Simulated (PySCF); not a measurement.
**Spin–spin coupling constants**

Molfile (atoms numbered from 1):
```
C2H5BN
     RDKit          3D

  9  8  0  0  0  0  0  0  0  0999 V2000
   -1.0938   -0.3376    0.0594 C   0  0  0  0  0  0  0  0  0  0  0  0
    0.2787    0.5379   -0.1248 B   0  0  0  0  0  0  0  0  0  0  0  0
    1.5475   -0.2468    0.4441 C   0  0  0  0  0  0  0  0  0  0  0  0
    2.4683   -0.8273    0.8634 N   0  0  0  0  0  0  0  0  0  0  0  0
   -1.3126   -0.5707    1.1185 H   0  0  0  0  0  0  0  0  0  0  0  0
   -1.0581   -1.3054   -0.4753 H   0  0  0  0  0  0  0  0  0  0  0  0
   -1.9698    0.2116   -0.3336 H   0  0  0  0  0  0  0  0  0  0  0  0
    0.2102    1.6200    0.4856 H   0  0  0  0  0  0  0  0  0  0  0  0
    0.5020    0.7829   -1.3241 H   0  0  0  0  0  0  0  0  0  0  0  0
  1  2  1  0
  2  3  1  0
  3  4  3  0
  1  5  1  0
  1  6  1  0
  1  7  1  0
  2  8  1  0
  2  9  1  0
M  CHG  1   2  -1
M  END
```

Couplings: B3LYP/pcJ-1 in PySCF 2.14.0 with density-fitted response routines, geometry PBE0-D3(BJ)/def2-SVP; gas phase, one conformer, non-relativistic. Couplings are averaged over pairs made equivalent by symmetry, fast rotation or ring inversion, so a value needn't be that of the named pair in this geometry, while other rotamers aren't included; one pair stands for each set, and the list holds those of at least 0.8 Hz over up to four bonds.

Isotopes: ¹³C, ¹H, ¹¹B, ¹⁵N.

| pair | bonds | J (Hz) |
| --- | --- | --- |
| C1, B2 | 1 | ? |
| C1, H5 | 1 | 120.2 |
| B2, C3 | 1 | 59.6 |
| B2, H8 | 1 | 91.9 |
| C3, N4 | 1 | -15.5 |
| C1, H8 | 2 | -2.9 |
| B2, H5 | 2 | ? |
| C3, H8 | 2 | -6.0 |
| H5, H6 | 2 | ? |
| H8, H9 | 2 | -14.2 |
| C3, H5 | 3 | ? |
| N4, H8 | 3 | -1.4 |
| H5, H8 | 3 | 7.4 |

Estimate the withheld couplings, with signs.

Results:


- ¹J(C1,B2) = 47.9 Hz (bond length 1.638 Å)
- ²J(B2,H5) = -4.7 Hz
- ²J(H5,H6) = -12.4 Hz
- ³J(C3,H5) = 5.9 Hz (mean over equivalent pairs that range from 2.6 to 12.5 Hz in this conformer)

Cost: the B3LYP/pcJ-1 indirect spin-spin coupling run behind this (9 atoms in its input) took 13 s of wall time on one thread (processor not recorded).
